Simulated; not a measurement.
Reactions of `[SeH][SiH2][SeH]`.

Program: an electronic-structure code. Geometries: PBE0-D4/def2-TZVP. ΔE: electronic, gas phase. CCSD(T)/CBS adds triple-zeta CCSD(T) − MP2 to the extrapolated MP2 energy (def2 sets, frozen cores). For Ga, Se outer-core shells are correlated without core-valence functions, which leaves a few kJ/mol of doubt a bond. Scalar relativity is left out up to krypton. One conformer a species, not always the lowest.

(1) Order these by ΔE at CCSD(T)/CBS, lowest first. (Best estimate.)
A. `[SeH][SiH2][SeH]` + `F[Si](F)(F)CS` → `F[Si](F)(F)[SeH]` + `SC[SiH2][SeH]`
B. `[SeH][SiH2][SeH]` + `N#CCF` → `F[SiH2][SeH]` + `N#CC[SeH]`
C. `[SeH][SiH2][SeH]` + `CNCO` → `CNC[SeH]` + `O[SiH2][SeH]`
D. `[SeH][SiH2][SeH]` + `C=[C](Cl)[AlH][CH3]` → `[CH3][AlH][SiH2][SeH]` + `C=C(Cl)[SeH]`
E. `[SeH][SiH2][SeH]` + `N=COCF` → `FCO[SiH2][SeH]` + `N=C[SeH]`
F. `[SeH][SiH2][SeH]` + `C=C(F)[SiH2]N` → `C=C(F)[SiH2][SeH]` + `N[SiH2][SeH]`
G. `[SeH][SiH2][SeH]` + `N=C=C([SiH3])[SeH]` → `[SeH][SiH]([SeH])[SeH]` + `N=C=C[SiH3]`
H. `[SeH][SiH2][SeH]` + `[CH3][Ga]([F])[F]` → `[CH3][Ga]([F])[SeH]` + `F[SiH2][SeH]`

Largest T1 diagnostic: 0.015, for `N=C=C[SiH3]`.

## Answers

(1) B (-1.27 eV), G (-1.13 eV), H (-0.92 eV), C (-0.49 eV), E (-0.36 eV), F (0.00 eV), A (+0.15 eV), D (+1.28 eV).

Wall-clock times of runs on species here: PBE0-D4/def2-TZVP vibrational analysis (17 runs), 23 s to 3.4 min each. They ran on 2 to 4 threads of various AMD EPYC and Arm Neoverse processors (where recorded), plus one NVIDIA H100 GPU for one of the runs. Some shared hosts and GPUs; development build.
